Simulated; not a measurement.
Species: Pr XIII. Configuration: [Kr] 4d9 5s2 (not the ground configuration). Calculated with a radial shooting solver on a logarithmic mesh with Libxc functionals: scalar-relativistic Kohn-Sham, BLYP, spin-polarised, spherical densities, finite nucleus; open shells are filled with parallel spins first (spin-orbit coupling, left out, can overturn this in heavy ions); Fermi nuclear charge, rms radius 4.8919 fm.

Radial electron density D(r) = 4 pi r^2 rho(r):

```
   r/bohr * D(r) (the largest magnitude, 102, reaches the edge; | marks zero)
  0.00165 |   *
 0.002165 |     *
  0.00282 |       *
 0.003701 |           *
 0.004819 |                *
 0.006275 |                       *
 0.008237 |                              *
  0.01073 |                                    *
  0.01408 |                                        *
  0.01833 |                                         *
  0.02387 |                                      *
  0.03133 |                                    *
   0.0408 |                                      *
  0.05355 |                                               *
  0.06973 |                                                      *
   0.0908 |                                                   *
   0.1192 |                                          *
   0.1552 |                                         *
   0.2037 |                                               *
   0.2652 |                                       *
   0.3454 |                     *
   0.4533 |                *
   0.5903 |                  *
   0.7748 |            *
    1.009 |    *
    1.314 | *
    1.724 *
    2.245 *
    2.947 *
```

D(r) has 4 maxima, at r = 0.0168, 0.0743, 0.209, 0.572 bohr, and minima at 0.0324, 0.138, 0.425 bohr, inside which lie 1.96, 11.15, 28.97 electrons.

Cost: the run behind this took 0.29 s of wall time on one thread (processor not recorded).
